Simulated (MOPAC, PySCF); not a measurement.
CH$_{8}$N$_{2}$Si, SMILES `NC(N)[SiH3]`, neutral singlet in the gas phase. 

Z-matrix (Å, degrees):
```
C
H 1 1.0996
N 1 1.4549 2 105.97
H 3 1.0142 1 111.72 2 54.38
H 3 1.0143 4 107.62 1 -121.00
N 1 1.4727 2 112.79 3 123.81
H 6 1.0144 1 111.60 2 66.33
H 6 1.0160 7 107.30 1 121.60
Si 1 1.9026 2 107.79 3 -114.57
H 9 1.4799 1 109.97 2 42.12
H 9 1.4815 10 109.88 1 -120.13
H 9 1.4862 10 108.96 11 -119.19
```
Charge 0, multiplicity 1.

All levels are single points at this geometry (B3LYP-D3(BJ)/def2-TZVP); Pople sets use spherical d functions. Orbital energies aren't observables, and empty levels follow the basis.

M06-2X/6-31G* in PySCF gives dipole (D) = 2.10.

Task: Estimate the dipole (D) from each of these levels: B3LYP-D3(BJ)/def2-TZVP in PySCF; B3LYP/3-21G in PySCF; B3LYP/6-311+G** in PySCF; B3LYP/LANL2DZ in PySCF; BP86/6-31G* in PySCF; PBE/6-31G* in PySCF; SVWN5/6-31G* in PySCF; HF/3-21G in PySCF; HF/STO-3G in PySCF; AM1 in MOPAC; PM6 in MOPAC; PM7 in MOPAC.

Result: 
```csv
level,dipole (D)
B3LYP-D3(BJ)/def2-TZVP in PySCF,2.01
B3LYP/3-21G in PySCF,2.31
B3LYP/6-311+G** in PySCF,2.00
B3LYP/LANL2DZ in PySCF,2.34
BP86/6-31G* in PySCF,2.21
PBE/6-31G* in PySCF,2.20
SVWN5/6-31G* in PySCF,2.27
HF/3-21G in PySCF,2.33
HF/STO-3G in PySCF,1.59
AM1 in MOPAC,1.64
PM6 in MOPAC,2.01
PM7 in MOPAC,2.23
```
